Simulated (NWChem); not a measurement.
```csv
,SMILES,formula,geometry optimised at
A,[Si@@H]1(C=CC=N1)F,C3H4FNSi,PBE0/def2-SVP
B,P[SiH2]P,SiP2H6,PBE-D3(BJ)/def2-SVP
C,N[Si@H](Cl)C,CH6ClNSi,B3LYP/6-31G* (spherical d)
D,Fc1cccs1,C4H3FS,B3LYP/6-31G* (spherical d)
```

Q: Rank by vertical ionisation energy (ΔSCF), lowest first, as NWChem gives it at B3LYP/6-31G*. Flexible species stand in one conformer each, which need not be the lowest.

A: D (8.63 eV), B (8.95 eV), A (9.61 eV), C (9.93 eV)
